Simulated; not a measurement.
Input (CCSD(T)/def2-QZVPPD): A basis named .json is the Basis Set Exchange file of that set.

Input:
```yaml
crystal:
  periodic: [false, false, false]
  atoms:
    - {symbol: Ca, position_ang: [-0.00000000, -0.00000000, -1.07099997]}
    - {symbol: Cl, position_ang: [0.00000000, 0.00000000, 1.25999996]}
basis:
  gaussian:
    orbitals: def2-QZVPPD.json
magnetization: {spin_polarized: true, initial_magnetization: 1}
correlation: {method: ccsd_t, electrons: outside_noble_gas}
```

End of the output:

```
integrals: 0.57 GiB planned
919 factors; integrals over basis functions are off by at most 1.2e-3 eV
mean field: 0.49 GiB planned
mean field evaluation 1: about -30921.1865 eV, gradient 1.2e1 eV
mean field evaluation 2: about -30921.1950 eV, gradient 1.2e1 eV
mean field evaluation 4: about -30922.3750 eV, gradient 1.2e0 eV
mean field evaluation 8: about -30922.4292 eV, gradient 1.1e-2 eV
mean field evaluation 16: about -30922.3626 eV, gradient 1.2e0 eV
mean field evaluation 32: about -30920.4959 eV, gradient 1.4e-3 eV
mean field evaluation 64: about -30920.4959 eV, gradient 1.2e-3 eV
mean field -30922.42918733 eV, -1136.3783126590 hartree, gradient 2.8e-6 eV, S^2 0.750410; 2 other end points of the search recorded, 0 dependent functions left out
determinant -30922.42918733 eV, -1136.3783126590 hartree, with singles and doubles -30929.06585363 eV, -1136.6222056469 hartree
determinant -30920.49589069 eV, -1136.3072653178 hartree, with singles and doubles -30927.13367076 eV, -1136.5511992362 hartree
determinant -30920.20698497 eV, -1136.2966482284 hartree, with singles and doubles -30926.93862664 eV, -1136.5440314971 hartree
14 core orbitals not correlated
reference -30922.42918733 eV, -1136.3783126590 hartree; 5, 4 occupied and 130, 131 virtual orbitals, 919 factors
second order -6.16843687 eV of doubles, -0.00000000 eV of singles
coupled cluster: 1.16 GiB planned
cycle   1  -6.57095615 eV  change   -5.5e-1 eV  update   2.0e-2
cycle   2  -6.59317373 eV  change   -2.2e-2 eV  update   6.2e-3
cycle   3  -6.59596663 eV  change   -2.8e-3 eV  update   3.4e-3
cycle   4  -6.59540442 eV  change    5.6e-4 eV  update   1.7e-3
cycle   5  -6.59553136 eV  change   -1.3e-4 eV  update   8.1e-4
cycle   6  -6.59568473 eV  change   -1.5e-4 eV  update   3.3e-4
cycle   7  -6.59572099 eV  change   -3.6e-5 eV  update   1.2e-4
cycle   8  -6.59574553 eV  change   -2.5e-5 eV  update   4.3e-5
cycle   9  -6.59573546 eV  change    1.0e-5 eV  update   1.2e-5
cycle  10  -6.59572944 eV  change    6.0e-6 eV  update   3.9e-6
perturbative correction -0.29749304 eV, -0.0109326675 hartree
Total energy: -30929.32240981 eV, -1136.6316339127 hartree
```
